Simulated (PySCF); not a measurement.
All values below come from PBE-D3(BJ)/def2-TZVP // r2SCAN-D4/def2-TZVP run with PySCF. Gas-phase values, no solvent. One relaxed conformer stands for a flexible species; it need not be the lowest. Excitations are Tamm–Dancoff values on a coarser integration grid. The basis has no diffuse functions, so Rydberg states are missing or too high.

Reference species (SMILES): `CCSC` (C–C–S–C torsion 67°) (neutral, multiplicity 1).

The S1–T1 gap (TDA) is 0.49 eV and the S1 excitation (TDA) is 5.26 eV.

Changed species: `SC(C)C` (C–C–S–H torsion 63°).

What does the change do to the S1–T1 gap (TDA) and S1 excitation (TDA)?

the S1–T1 gap (TDA) falls by 0.03 eV, to 0.46 eV; the S1 excitation (TDA) falls by 0.06 eV, to 5.20 eV.
